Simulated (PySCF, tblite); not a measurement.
Isomers of C5H7FN (doublet state), one GFN2-xTB conformer each. Single-point energies are computed at B3LYP/pcH-1 (PySCF, gas phase, no added dispersion term), electronic only. GFN2-xTB treats the open shell by occupation alone, and not every SCF solution was tested for stability.

```tsv
SMILES	GFN2-xTB relative energy (kcal/mol)
[CH2]C[C@@H](F)CC#N	26.2
[H]/N=[C]/C[C@@H](F)C=C	35.2
C=C(F)/N=C/[CH]C	0.0
C[CH][C@@H](F)CC#N	21.1
C=CC[N]C(=C)F	16.7
C=N[CH]/C=C\CF	10.4
```

Conformers: `[CH2:1][CH2:2][C@@H:3]([F:4])[CH2:5][C:6]#[N:7]` (doublet state) with H–C1–C2–C3 140° and -47°, C1–C2–C3–F4 173°, C2–C3–C5–C6 168°; `[H]/[N:7]=[C:6]/[CH2:5][C@H:3]([CH:2]=[CH2:1])[F:4]` (doublet state) with C1–C2–C3–F4 15°, C2–C3–C5–C6 -163°, C3–C5–C6–N7 14°; `[CH2:1]=[C:2]([F:3])/[N:4]=[CH:5]/[CH:6][CH3:7]` (doublet state) with C1–C2–N4–C5 180°, N4–C5–C6–C7 180°; `[CH3:1][CH:2][C@@H:3]([F:4])[CH2:5][C:6]#[N:7]` (doublet state) with C1–C2–C3–F4 154°, C2–C3–C5–C6 169°; `[CH2:1]=[CH:2][CH2:3][N:4][C:5](=[CH2:6])[F:7]` (doublet state) with C1–C2–C3–N4 153°, C2–C3–N4–C5 -163°, C3–N4–C5–C6 180°; `[CH2:1]=[N:2][CH:3]/[CH:4]=[CH:5]\[CH2:6][F:7]` (doublet state) with C1–N2–C3–C4 -162°, N2–C3–C4–C5 2°, C4–C5–C6–F7 -173°.

**Question.** What does B3LYP/pcH-1 give for the same structures?

**Answer.** 
```tsv
SMILES	B3LYP/pcH-1 E (Eh)	B3LYP/pcH-1 (kcal/mol)	GFN2-xTB (kcal/mol)	point group
C=C(F)/N=C/[CH]C	-349.30191	0.0	0.0	Cs
C[CH][C@@H](F)CC#N	-349.28879	8.2	21.1	C1
[CH2]C[C@@H](F)CC#N	-349.28497	10.6	26.2	C1
C=N[CH]/C=C\CF	-349.27799	15.0	10.4	C1
C=CC[N]C(=C)F	-349.27776	15.2	16.7	C1
[H]/N=[C]/C[C@@H](F)C=C	-349.26204	25.0	35.2	C1
```

Both levels put the same isomer lowest; measured from each level's own lowest isomer, the values differ by up to 15.6 kcal/mol ([CH2]C[C@@H](F)CC#N: 26.2 against 10.6). As drawn, the highest has an N–H bond, which the lowest lacks. Neighbours under 5.0 kcal/mol apart (C[CH][C@@H](F)CC#N and [CH2]C[C@@H](F)CC#N; [CH2]C[C@@H](F)CC#N and C=N[CH]/C=C\CF; C=N[CH]/C=C\CF and C=CC[N]C(=C)F) can change places with a better method, another conformer or zero-point energy.

**Question.** What happens when harmonic zero-point energies from GFN2-xTB frequencies are added?

**Answer.** 
```csv
SMILES,ZPE (kcal/mol),electronic (kcal/mol),with ZPE (kcal/mol)
C=C(F)/N=C/[CH]C,66.2,0.0,0.0
C[CH][C@@H](F)CC#N,66.2,8.2,8.3
[CH2]C[C@@H](F)CC#N,66.1,10.6,10.5
C=N[CH]/C=C\CF,66.1,15.0,14.9
C=CC[N]C(=C)F,65.7,15.2,14.6
[H]/N=[C]/C[C@@H](F)C=C,66.8,25.0,25.6
```

The zero-point energies span 1.1 kcal/mol. The lowest isomer stays, but the order above it changes.

Wall-clock times with 14 atoms in the input: PySCF (6 runs), 40 to 53 s each. They ran on one thread of Arm Neoverse V1 or Arm Neoverse V2. The times give a sense of scale. The hosts were shared with other jobs.
